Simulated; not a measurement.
All-electron atom: Ti2+ in [Ar] 3d1.5 4f0.5 (fractional occupations, a model configuration). Method: Dirac Kohn-Sham, BLYP, spin-unpolarised, spherical densities, finite nucleus; open shells fill j = l - 1/2 first; Fermi nuclear charge, rms radius 3.5921 fm; computed with a radial shooting solver on a logarithmic mesh with Libxc functionals.

Normalised radial functions P(r) = r R(r) (large component), r in bohr:

r	3s1/2	3d3/2	4f5/2
0.01119	0.1971	0.0001	0.0000
0.01492	0.2395	0.0002	0.0000
0.0199	0.2814	0.0005	0.0000
0.02654	0.3151	0.0011	0.0000
0.03569	0.3276	0.0025	0.0000
0.0476	0.3001	0.0054	0.0000
0.06348	0.2134	0.0114	0.0000
0.08467	0.0537	0.0236	0.0000
0.1129	-0.1714	0.0468	0.0000
0.1506	-0.4132	0.0888	0.0001
0.2009	-0.5734	0.1592	0.0002
0.2701	-0.5222	0.2703	0.0006
0.3602	-0.1857	0.4170	0.0015
0.4805	0.3638	0.5860	0.0035
0.6408	0.8894	0.7414	0.0076
0.8547	1.1162	0.8319	0.0158
1.14	0.9489	0.8139	0.0316
1.533	0.5565	0.6845	0.0626
2.044	0.2251	0.4905	0.1168
2.726	0.0577	0.2864	0.2028
3.636	0.0082	0.1250	0.3107
4.85	0.0005	0.0370	0.4108
6.469	0.0000	0.0066	0.4243
8.697	0.0000	0.0005	0.2960
11.6	0.0000	0.0000	0.1267
15.47	0.0000	0.0000	0.0285
20.64	0.0000	0.0000	0.0028

3s1/2: eigenvalue -83.869 eV, 2 radial nodes at r = 0.0913, 0.400 bohr, <r> = 1.00 bohr, 90 % of the charge inside 1.50 bohr. 3d3/2: eigenvalue -24.505 eV, 0 radial nodes, <r> = 1.35 bohr, 90 % of the charge inside 2.27 bohr. 4f5/2: eigenvalue -5.373 eV, 0 radial nodes, <r> = 6.44 bohr, 90 % of the charge inside 9.37 bohr.

Timing: the calculation behind this took 0.08 s on one thread (processor not recorded).
